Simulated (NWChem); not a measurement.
```tsv
	SMILES	formula	geometry optimised at
A	C[O][Sn][NH2]	CH5NOSn, singlet	PBE0/def2-SVP
B	C[O][Pb][NH2]	CH5NOPb, singlet	PBE0/def2-SVP
C	CO[Si]N	CH5NOSi, singlet	PBE0/def2-SVP
D	C#C/C=C\Br	C4H3Br	PBE0/def2-SVP
```

Rank by lowest singlet excitation energy, lowest first, as NWChem gives it at CAM-B3LYP/def2-SVPD, TDA; def2 core potentials past Kr. Flexible species stand in one conformer each, which need not be the lowest.

B (4.38 eV), A (4.83 eV), D (5.30 eV), C (5.60 eV)
